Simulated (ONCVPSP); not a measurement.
# Configuration tests for Au (Z = 79) (ONCV)

* Element: Au
* Generator: ONCVPSP 4.0.1
* Type: optimised norm-conserving Vanderbilt (ONCV)
* Functional: LDA (Perdew-Wang 92)
* Relativity: fully relativistic
* Frozen core: [Kr] 4d10 4f14
* Valence charge: 19
* Reference configuration: 5s2 5p6 5d10 6s0.5 (charge +0.5)
* Partial waves: 5s+6s: rc 1.40 bohr, ncon 4, nbas 9, qcut 7.6 1/bohr, 2 projectors; 5p: rc 1.70 bohr, ncon 4, nbas 9, qcut 7.1 1/bohr, 2 projectors, debl 1.8 Ha; 5d: rc 1.40 bohr, ncon 4, nbas 7, qcut 7.8 1/bohr, local
* Local potential: the d channel
* Core correction: none

Open shells are filled in proportion to 2j + 1.

In the p channel the program set the typed energies aside and used -2.195, 0.250 Ha (j = l + 1/2; the other j can differ).

Energies are relative to the spin-unpolarised reference configuration 5s2 5p6 5d10 6s0.5; without spin polarisation the order of configurations can differ from experiment. Not all tests gave a result: 1 of 4 tests not solved or not reliable. The d channel is local and has no spin–orbit splitting in the pseudo-atom.

| valence configuration | charge | ΔE all-electron (eV) | error AE − PS (meV) |
| --- | --- | --- | --- |
| 5s2 5p6 5d10 6s0 | +1 | 5.831 | -0.6 |
| 5s2 5p6 5d9 6s0 | +2 | 27.354 | +19 |
| 5s2 5p6 5d9 6s2 | 0 | -2.322 | +27 |

Levels in the configuration 5s2 5p6 5d9 6s0:

```csv
level,all-electron (eV),pseudo (eV)
5s j=1/2,-130.160,-130.169
5p j=3/2,-77.055,-77.066
5p j=1/2,-93.834,-93.843
5d j=5/2,-26.947,-27.617
5d j=3/2,-28.666,-27.617
```

The potential misses its own reference levels by up to 1.0 eV.

Run time: the ONCVPSP run behind this needed 5.3 s of wall time on one thread (processor not recorded).
